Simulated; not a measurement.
Program: an electronic-structure code.

Input file:

```yaml
crystal:
  periodic: [false, false, false]
  atoms:
    - { symbol: Cl, position_ang: [-1.631001, -0.545354, 0.126942] }
    - { symbol: B, position_ang: [-0.056879, 0.118923, -0.112975] }
    - { symbol: I, position_ang: [1.652541, -0.738308, 0.769753] }
    - { symbol: H, position_ang: [0.090939, 1.104439, -0.804019] }
basis:
  gaussian: { orbitals: def2-SVP }
hamiltonian:
  xc: lda
md:
  timestep: 0.5
  n_steps: 25
  ensemble: berendsen
  temperature: 300.0
  initial_velocities: maxwell_boltzmann
  seed: 422893
  masses: [{ species: H, mass: 3.016 }]
scf:
  lower_state_search: "off"
```

Launched with:

```bash
$ dft run input.yaml --threads 1 --pin off --max-ram 2048MiB --backend cpu --events-out ev --progress --plain --runs-dir out
```

Does this input run?

The program refused the input.

```
Error: YAML parse error: error: line 15 column 13: unknown variant `berendsen`, expected one of nve, nve_milne, nvt_langevin, nvt_nose_hoover, npt_langevin
  --> <input>:15:13
   |
13 |   timestep: 0.5
14 |   n_steps: 25
15 |   ensemble: berendsen
   |             ^ unknown variant `berendsen`, expected one of nve, nve_milne, nvt_langevin, nvt_nose_hoover, npt_langevin
16 |   temperature: 300.0
17 |   initial_velocities: maxwell_boltzmann
```

Timing: the LDA/def2-SVP dynamics run behind this (4 atoms in its input) lasted 0.02 s of wall time on one thread of Arm Neoverse V1. The host was shared, so the time is rough. The program was a development build.
